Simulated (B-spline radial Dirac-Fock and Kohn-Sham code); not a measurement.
Auger decay of the N3 hole in Ac⁺

System: actinium as Ac⁺ in the configuration 1s2 2s2 2p6 3s2 3p6 3d10 4s2 4p6 4d10 4f14 5s2 5p6 5d10 6s2 6p6 7s2.

Input of the calculation (task.json; shells as n, l, electrons):

```json
{"items": [{
  "Z": 89,
  "q": 1,
  "cfg": [[1, 0, 2], [2, 0, 2], [2, 1, 6], [3, 0, 2], [3, 1, 6], [3, 2, 10], [4, 0, 2], [4, 1, 6], [4, 2, 10], [4, 3, 14], [5, 0, 2], [5, 1, 6], [5, 2, 10], [6, 0, 2], [6, 1, 6], [7, 0, 2]],
  "A": 227,
  "rrms": 5.6697,
  "do": ["binding", "quiet", "decay"],
  "holes": ["K", "L1", "L2", "L3", "M1", "M2", "M3", "M4", "M5", "N1", "N2", "N3", "N4", "N5", "N6", "N7"]
}]}
```

Launch: `python xray_run.py task.json out`

Method: independent-particle rates on relativistic LDA orbitals of the hole state (multipoles up to L = 3, Coulomb Auger matrix elements, transition energies from Dirac-Fock). Computed with an atomic code on a B-spline grid. Kinetic energies are configuration averages from the vacuum level; the two-hole energies are estimated from single-hole states.

```csv
transition,kinetic energy (eV),width (meV),share (%)
N3-N5O2,26.92,1180,12.7
N3-N4O3,35.71,494,5.3
N3-N5O3,71.33,1360,14.7
N3-N4O4,129.7,166,1.8
N3-N4O5,135.9,261,2.8
N3-N5O4,164.7,1140,12.3
N3-N5O5,171.7,1380,14.8
N3-N4P3,208.1,65.8,0.7
N3-N5P1,214.9,208,2.2
N3-N5P2,235.3,187,2.0
N3-N5P3,243.5,199,2.1
N3-N6N7,252.4,57.6,0.6
N3-N6O1,294.4,79.2,0.9
N3-N7O1,303.0,182,2.0
N3-N7O2,364.3,151,1.6
N3-N6O3,400.0,500,5.4
N3-N7O3,408.6,609,6.6
N3-N6O5,500.2,78.9,0.9
N3-N7O5,508.9,103,1.1
N3-O3O3,544.2,64.5,0.7
N3-N6P3,572.3,55.6,0.6
N3-N7P3,580.9,68.4,0.7
N3-O3O4,636.8,74.2,0.8
N3-O3O5,644.4,99.7,1.1
```

Coster-Kronig rates are the weakest part of this model and often come out 1.5 to 2.5 times too large. The listed channels hold 94 % of the non-radiative rate. Summed by principal shells, of 9.28 eV in all: NNO 83.6 %, NNP 9.8 %, NOO 4.0 %, NNN 1.1 %, NOP 0.8 %, NNQ 0.5 %.
